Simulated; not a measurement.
C$_{5}$H$_{14}$ClNO$_{2}$Zr (`C[O][Zr]([Cl])([NH]C(C)C)[O]C`). Total charge 0; spin multiplicity 1. Correlated methods include outer-core shells of Zr, which these sets cover unevenly. Zr: def2 effective core potential.

Cartesian coordinates in Å:
```
C -2.2775 1.3838 1.5218
O -1.6797 0.8827 0.3744
Zr -0.7483 0.0971 -1.1020
Cl -2.1509 -1.5945 -2.0641
N 1.0071 -0.7218 -0.4956
C 1.3095 -1.6341 0.5936
C 2.2982 -1.0233 1.5762
C 0.0234 -2.0408 1.2927
O -0.2441 1.3802 -2.4208
C -0.1577 2.4617 -3.2910
H -2.1808 2.4739 1.5636
H -3.3428 1.1308 1.5389
H -1.8098 0.9632 2.4197
H 1.8506 -0.4575 -0.9928
H 1.7629 -2.5466 0.1774
H 2.5551 -1.7315 2.3687
H 3.2238 -0.7337 1.0716
H 1.8695 -0.1279 2.0350
H 0.2222 -2.7634 2.0861
H -0.4583 -1.1702 1.7504
H -0.6796 -2.5029 0.5926
H -0.6348 2.2214 -4.2464
H -0.6496 3.3442 -2.8685
H 0.8916 2.7092 -3.4816
```

Problem. Give the diagnostics of a CCSD(T)/def2-TZVPP run (frozen core, the Gaussian-basis code of the program). (An estimate is asked.)

Solution. The calculation gave: T1 = 0.0149, largest single amplitude 0.033, largest double 0.015, (T) share of the correlation energy 4.1 %, 10 CCSD cycles. The RHF solution is stable towards an unrestricted one. T1 lies under the customary mark of 0.02 for closed shells.
